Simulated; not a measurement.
Results of a calculation; reference values are marked as such.
The mean radii <r> (bohr) of the occupied orbitals of an atom or ion are listed with their occupations. Level of theory: Dirac Kohn-Sham, exchange-only PBE, spin-unpolarised, spherical densities, finite nucleus; Fermi nuclear charge, rms radius of each element as measured or else 0.836 A^(1/3) + 0.57 fm (a radial shooting solver on a logarithmic mesh with Libxc functionals).

| orbital | occ. | <r> |
|---|---|---|
| 1s1/2 | 2 | 0.01323 |
| 2s1/2 | 2 | 0.05469 |
| 2p1/2 | 2 | 0.04412 |
| 2p3/2 | 4 | 0.05462 |
| 3s1/2 | 2 | 0.1414 |
| 3p1/2 | 2 | 0.1326 |
| 3p3/2 | 4 | 0.1507 |
| 3d3/2 | 4 | 0.1297 |
| 3d5/2 | 6 | 0.1350 |
| 4s1/2 | 2 | 0.2893 |
| 4p1/2 | 2 | 0.2846 |
| 4p3/2 | 4 | 0.3127 |
| 4d3/2 | 4 | 0.3004 |
| 4d5/2 | 4 | 0.3080 |

Name the element and its charge. Open shells, if any, fill j = l - 1/2 first.

Answer. Z = 94, plutonium, charge +50: Pu50+ in [Kr] 4d8. The 1s radius gives Z: for a bare nucleus <r> = (2 gamma + 1)/(2Z) with gamma = sqrt(1 - (Z/c)^2), 0.01306 bohr for Z = 94, and screening makes it slightly larger (0.01323 here). The occupations add up to 44, and the charge is Z minus that.

The run behind this needed 0.13 s (wall time) on one thread (processor not recorded).
